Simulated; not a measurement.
Harmonic frequencies (cm⁻¹) at PBE0-D4/def2-TZVP from the program: 60, 84, 140, 492, 511, 594, 609, 645, 772, 848, 868, 876, 1056, 1093, 1269, 1360, 1396, 2188, 2198, 2209, 3113.

Each molecule was computed in one conformer, which needn't be the lowest.

Task: Which molecule is it?
A. `[CH3][Ge]([OH])([F])[F]`
B. `C[O][GeH]([F])[F]`
C. `F[CH]([AlH2])[SiH3]`
D. `FC(F)[O][GeH3]`

Result: D.

Wall times of runs on species here: PBE0-D4/def2-TZVP vibrational analysis (4 runs), 1.7 to 3.4 min each. They ran on 2 to 4 threads of various Arm Neoverse processors (where recorded). Some shared hosts; development build.
